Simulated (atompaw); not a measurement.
# Building the PAW (atompaw) potential for Yb (PBE, scalar-relativistic).

atompaw 4.2.0.5 input, output lines left out:

```
Yb 70
GGA-PBE scalarrelativistic loggrid 2001 logderivrange -6 5 276
6 6 5 4 0 0
6 0 1.5
6 1 0
5 2 0
0 0 0
c
c
c
c
v
v
c
c
c
v
v
c
c
v
v
3
3.00 2.60 2.05 1.80
n
n
y
0.95
n
y
0.05
n
custom polynom2 7 10 vanderbiltortho sinc
4 0 troulliermartins
1.70
1.75
2.50
3.00
3.00
3.00
0.95
0.95
```

Results:

| Property | Result |
| --- | --- |
| Lowest eigenvalue of the overlap operator | 0.23 (s channel) |
| Overlap eigenvalues printed by atompaw (projector basis) | 0.263, 2.26, 3.74, 6.78, 92.7, 884, 4.85e+03, 1.53e+06 |
| Share of each valence orbital outside the PAW sphere | 5s 0 %, 6s 69 %, 5p 1 %, 6p 91 %, 5d 45 %, 4f 1 % |

A Bessel basis up to 400 Ry misses an occupied level by 0.48 Ry, so cutoffs and ghosts were not judged.

Generation and tests took about 10 s on one core of a shared server CPU.
